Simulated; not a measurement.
Someone proposes this structure and relaxes it. F2H4OSi2, drawn as F[SiH2]O[SiH2]F.

```xyz
9

Si    -1.0668     0.8983     0.0270
O      0.0699     0.2348    -1.0825
Si     1.0284    -0.8747    -0.1814
F      2.1799    -1.5659    -1.2007
F     -0.2774     1.8920     1.1395
H     -1.7966    -0.1679     0.7334
H     -2.0437     1.7055    -0.7184
H      0.1827    -1.9455     0.3708
H      1.7237    -0.1767     0.9123
```
Charge 0, spin multiplicity 1.

Method: PBE0/def2-TZVP, restricted.

After 34 energy evaluations the energy has fallen by 19.8 kcal/mol and the intended bonds are there. The end point (C2): very flat minimum (lowest mode 16 cm⁻¹; its symmetry is not resolved).

Final geometry:
Distances (Å): Si1–O2 1.622, Si1–F5 1.592, Si1–H6 1.479, Si1–H7 1.475, O2–Si3 1.622, Si3–F4 1.592, Si3–H8 1.479, Si3–H9 1.475; angles (°): O2–Si1–F5 108.6, O2–Si1–H6 110.4, O2–Si1–H7 108.9, F5–Si1–H6 107.4, F5–Si1–H7 107.8, H6–Si1–H7 113.5, Si1–O2–Si3 152.5, O2–Si3–F4 108.6, O2–Si3–H8 110.4, O2–Si3–H9 108.9, F4–Si3–H8 107.4, F4–Si3–H9 107.9, H8–Si3–H9 113.5.

Another start of this set ends 2.70 kcal/mol lower at this level (F[SiH](F)O[SiH3]; C1). Bonds are judged by distance (1.2 times the sum of covalent radii, 1.32 for bridging hydrogen, 1.5 where pieces are held stiffly; atoms across a flat four-ring of two O, N, S or halogen bridges, and doubly bridged s-block atoms, are not joined).
